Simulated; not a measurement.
Computed with an electronic-structure code on PBE0-D4/def2-TZVP structures; ΔE is electronic, products minus reactants. CCSD(T)/CBS is the MP2 limit (def2-TZVPP, def2-QZVPP) plus CCSD(T) − MP2 in def2-TZVPP, frozen cores. This one scheme is used for every species. Functionals use def2-TZVPP. One conformer a species, not always the lowest.

`C[NH][Al]([F])[F]` + NH₃ → `[NH2][Al]([F])[F]` + CH₃NH₂  (ligand exchange at the Al–N bond)

| level | ΔE (kJ/mol) |
| --- | --- |
| r2SCAN-D4 | -1.5 |
| r2SCAN0-D4 | -2.3 |
| PBE-QIDH | -2.4 |
| PBE | -2.1 |
| BLYP | -3.2 |
| CCSD(T)/def2-TZVPP | -0.7 |
| HF/def2-QZVPP | -7.0 |
| CCSD/CBS(def2) | -2.3 |

(1) What does CCSD(T)/CBS give? (Estimate.)

Largest T1 diagnostic among the species: 0.012.

Results:

(1) The program gave: -1.3 kJ/mol. The listed levels differ from it by -0.2, -1.0, -1.1, -0.8, -1.9, 0.6, -5.7, -1.0 kJ/mol.

In def2-TZVPP, CCSD(T) changes the Hartree–Fock value by +6.0 kJ/mol (the triples alone add +1.0 kJ/mol) and MP2 changes it by +6.4 kJ/mol. The D4 term adds +3.0 kJ/mol with B3LYP and +1.8 kJ/mol with PBE0; it sums over pairs of atoms, weighted by their polarisabilities, and B3LYP, whose exchange is more repulsive, gets the larger term.

B3LYP here is the variant with VWN-RPA as its local correlation; programs differ in this.

CCSD(T)/CBS has its own doubt, a few kJ/mol and more with outer-core shells, so smaller differences from it don't rank the levels.

Wall-clock times of runs on species here (4 to 9 atoms): PBE0-D4/def2-TZVPP single point (4 runs), 0.46 to 5 s each; PBE0-D4/def2-TZVP vibrational analysis (4 runs), 7.5 s to 3.8 min each. They ran on 2 to 4 threads of AMD EPYC 7R13 or Arm Neoverse V1 (where recorded). Some hosts were shared, so the times are rough. The program was a development build.
